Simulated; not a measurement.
Computed with an electronic-structure code on PBE0-D4/def2-TZVP structures; ΔE is electronic, products minus reactants. CBS: MP2 limit from def2 TZ/QZ plus the TZ coupled-cluster correction, frozen cores. Functionals use def2-TZVPP. HSE06 is defined as in plane-wave codes. For Sc outer-core shells are correlated without core-valence functions, which leaves a few kJ/mol of doubt a bond. Scalar relativity is left out up to krypton. Each species was taken in one conformer, which may not be the lowest.

`N=C(F)O[SiH3]` + `[NH2][Sc]([OH])[O][SiH3]` → `[NH2][Sc]([O][SiH3])[O][SiH3]` + `N=C(O)F`  (ligand exchange at the Si–O bond)

`N=C(F)O[SiH3]`:

Z-matrix (Å, degrees):
```
Si
O 1 1.675
H 1 1.475 2 104.6
H 1 1.483 2 109.3 3 119.9
H 1 1.483 2 109.2 3 -120.0
C 2 1.328 1 124.3 3 179.7
F 6 1.318 2 108.4 1 -179.4
N 6 1.250 2 132.3 1 0.6
H 8 1.014 6 113.3 2 0.0
```

`[NH2][Sc]([OH])[O][SiH3]`:

Cartesian coordinates in Å:
```
N -0.070 1.802 1.772
Sc -0.831 0.480 0.509
O -2.694 0.345 0.449
O 0.398 -0.536 -0.536
Si 1.379 -1.436 -1.465
H 0.913 1.992 1.918
H -0.593 2.411 2.387
H -3.605 0.131 0.273
H 1.818 -0.670 -2.666
H 0.689 -2.672 -1.932
H 2.596 -1.847 -0.708
```

`[NH2][Sc]([O][SiH3])[O][SiH3]`:

```xyz
14

N    -1.589   -0.798    2.045
Sc   -0.430   -0.217    0.555
O     0.750   -1.495   -0.205
Si    1.804   -2.507   -0.920
O    -0.569    1.585   -0.027
Si   -0.617    3.103   -0.609
H    -2.260   -0.224    2.540
H    -1.621   -1.723    2.455
H     2.406   -1.880   -2.130
H     2.905   -2.861    0.019
H     1.122   -3.763   -1.337
H    -0.868    4.078    0.490
H     0.673    3.461   -1.263
H    -1.707    3.241   -1.615
```

`N=C(O)F`:

```xyz
6

N    -0.581    0.895   -0.011
C     0.072   -0.157   -0.173
O     0.678   -0.841    0.784
F     0.276   -0.777   -1.326
H    -0.958    1.247   -0.883
H     0.513   -0.367    1.609
```

```json
{"level": "r2SCAN-D4", "ΔE (kJ/mol)": "-49.2", "difference from CCSD(T)/CBS": "-1.3"}
{"level": "B97M-V", "ΔE (kJ/mol)": "-51.8", "difference from CCSD(T)/CBS": "-3.9"}
{"level": "r2SCAN0-D4", "ΔE (kJ/mol)": "-50.5", "difference from CCSD(T)/CBS": "-2.6"}
{"level": "HSE06", "ΔE (kJ/mol)": "-49.7", "difference from CCSD(T)/CBS": "-1.8"}
{"level": "BHLYP", "ΔE (kJ/mol)": "-50.8", "difference from CCSD(T)/CBS": "-2.9"}
{"level": "LC-ωPBE", "ΔE (kJ/mol)": "-47.7", "difference from CCSD(T)/CBS": "0.2"}
{"level": "SCS-MP2/def2-TZVPP", "ΔE (kJ/mol)": "-49.5", "difference from CCSD(T)/CBS": "-1.6"}
{"level": "SCS-MP2/def2-QZVPP", "ΔE (kJ/mol)": "-49.2", "difference from CCSD(T)/CBS": "-1.3"}
{"level": "MP2/CBS(def2)", "ΔE (kJ/mol)": "-47.2", "difference from CCSD(T)/CBS": "0.7"}
{"level": "CCSD/CBS(def2)", "ΔE (kJ/mol)": "-49.1", "difference from CCSD(T)/CBS": "-1.2"}
{"level": "CCSD(T)/CBS", "ΔE (kJ/mol)": "-47.9", "difference from CCSD(T)/CBS": "0"}
```

Largest T1 diagnostic among the species: 0.015.

At CCSD(T), def2-SVP lies −17.1 kJ/mol from the extrapolated value and def2-TZVPP −0.8 kJ/mol. From BLYP to BHLYP (50 % exact exchange), in def2-TZVPP and without D4, ΔE moves by −3.6 kJ/mol.

CCSD(T)/CBS has its own doubt, a few kJ/mol and more with outer-core shells, so smaller differences from it don't rank the levels.

Wall times of runs on species here (6 to 14 atoms): CCSD(T)/def2-SVP single point (4 runs), 1.9 to 12 s each on 2 threads, plus one NVIDIA H100 GPU for 2 of the runs; r2SCAN0-D4/def2-TZVPP single point (4 runs), 2.2 to 7.5 s each on 2 threads, plus one NVIDIA H100 GPU for 2 of the runs; LC-wPBE/def2-TZVPP single point (4 runs), 1.2 to 7.5 s each on 2 threads, plus one NVIDIA H100 GPU for 2 of the runs; B97M-V/def2-TZVPP single point (4 runs), 3.4 to 10 s each on 2 threads, plus one NVIDIA H100 GPU for 2 of the runs; CCSD(T)/def2-TZVPP single point (4 runs), 8.5 s to 3 min each on 2 threads, plus one NVIDIA H100 GPU for 2 of the runs; PBE0-D4/def2-TZVP vibrational analysis (4 runs), 36 s to 3.4 min each on 2 threads, plus one NVIDIA H100 GPU for 2 of the runs. They ran on various AMD EPYC, Arm Neoverse and Intel Xeon processors. The hosts and some GPUs were shared, so the times are rough. The program was a development build.
